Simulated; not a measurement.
Geometry optimisation, RKS PBE/def2-SVP.

Input file:

```yaml
crystal:
  periodic: [false, false, false]
  atoms:
    - { symbol: W, position_ang: [0.39517, -0.238546, -0.314683] }
    - { symbol: F, position_ang: [-0.206945, -0.420951, 2.666699] }
    - { symbol: F, position_ang: [1.828953, 0.726103, -1.007469] }
    - { symbol: H, position_ang: [0.425204, 1.181873, 0.613898] }
    - { symbol: F, position_ang: [-1.398033, 0.108658, 0.061979] }
    - { symbol: F, position_ang: [-0.515875, -2.215051, -0.228782] }
    - { symbol: F, position_ang: [-0.054483, -0.379752, -2.121829] }
    - { symbol: O, position_ang: [1.510156, -1.304615, 0.741367] }
    - { symbol: Al, position_ang: [0.793385, -3.080803, 0.755149] }
    - { symbol: H, position_ang: [1.608396, -4.052363, -0.203117] }
    - { symbol: H, position_ang: [0.316884, -3.403892, 2.240498] }
    - { symbol: H, position_ang: [0.635887, -0.817662, 2.71369] }
basis:
  gaussian: { orbitals: def2-SVP }
hamiltonian:
  xc: pbe
relax:
  f_tol: 0.03
  max_steps: 50
```

Launched with:

```bash
$ dft run input.yaml --threads 4 --pin off --max-ram 5120MiB --backend cpu --events-out ev --progress --plain --runs-dir out
```

Problem. Where does it end, and by what steps?

Solution. It did not converge within its limit. After 49 steps the energy has fallen by 0.950 eV; F6 moved furthest, 2.13 Å. Parted: W1–F6 (2.18 → 4.52 Å), F2–H12 (0.93 → 2.15 Å), Al9–H11 (1.59 → 2.16 Å). Joined: W1–F2 (3.05 → 1.90 Å), H11–H12 (2.65 → 0.78 Å).

```tsv
step	energy less start (eV)	largest force component (eV/Å)	accepted
0	0.0000	1.262	yes
2	-0.0767	1.242	yes
4	-0.0941	0.942	yes
6	-0.1184	0.111	yes
8	-0.1402	0.414	yes
10	-0.2146	0.727	yes
12	-0.3001	0.380	yes
14	-0.3650	0.477	yes
16	-0.4265	0.117	yes
18	-0.4388	0.160	yes
20	-0.4669	0.271	yes
22	-0.5653	1.448	yes
24	-0.7668	0.835	yes
26	-0.8412	0.434	yes
28	-0.8756	0.236	yes
30	-0.8968	0.284	yes
32	-0.9178	0.161	yes
34	-0.9245	0.098	yes
36	-0.9316	0.177	yes
38	-0.9356	0.131	yes
40	-0.9382	0.189	yes
42	-0.9417	0.157	yes
44	-0.9439	0.213	yes
46	-0.9469	0.213	yes
48	-0.9489	0.177	yes
49	-0.9500	0.174	yes
```

```xyz
12
Properties=species:S:1:pos:R:3
W 0.221 0.223 -0.137
F -0.726 -0.282 1.433
F 1.589 0.708 -1.327
H 1.483 0.836 0.875
F -0.513 1.906 0.288
F -0.099 -4.283 0.047
F -0.852 0.329 -1.701
O 0.804 -1.527 -0.087
Al 1.033 -3.162 0.577
H 2.403 -3.569 1.240
H 0.140 -2.864 2.517
H -0.143 -2.212 2.194
```

Time of the run: 110 s on 4 threads of Arm Neoverse V2 (shared host), peak memory 0.24 GiB.
